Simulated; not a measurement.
Question: Np80+, configuration [Ne] 3s2 3p1 (the NIST ground configuration). All-electron calculation, scalar-relativistic Kohn-Sham, LB94 model potential, spin-polarised, spherical densities, finite nucleus; open shells are filled with parallel spins first (spin-orbit coupling, left out, can overturn this in heavy ions); Fermi nuclear charge, rms radius 5.7436 fm. Program: a radial shooting solver on a logarithmic mesh with Libxc functionals. Some entries of the table are withheld. Estimate them.

orbital,occ.,eigenvalue (hartree),<r^2> (bohr^2),r(max) (bohr)
1s up,1,-4678.127,0.0002530,0.007963
1s down,1,-4678.120,0.0002529,0.007963
2s up,1,(1),0.003694,0.04722
2s down,1,(2),0.003696,0.04723
2p up,3,-962.4475,0.003288,0.04035
2p down,3,-962.3344,0.003290,0.04036
3s up,1,-448.8352,0.02099,0.1285
3s down,1,-448.5134,0.02097,0.1284
3p up,1,-408.4731,(3),0.1294
3p down,0,-408.1535,(4),0.1293

Answer: 
(1) 2s up eigenvalue (hartree): -1102.795
(2) 2s down eigenvalue (hartree): -1102.740
(3) 3p up <r^2> (bohr^2): 0.02165
(4) 3p down <r^2> (bohr^2): 0.02162

The calculation behind this needed 0.21 s (wall time) on one thread (processor not recorded).
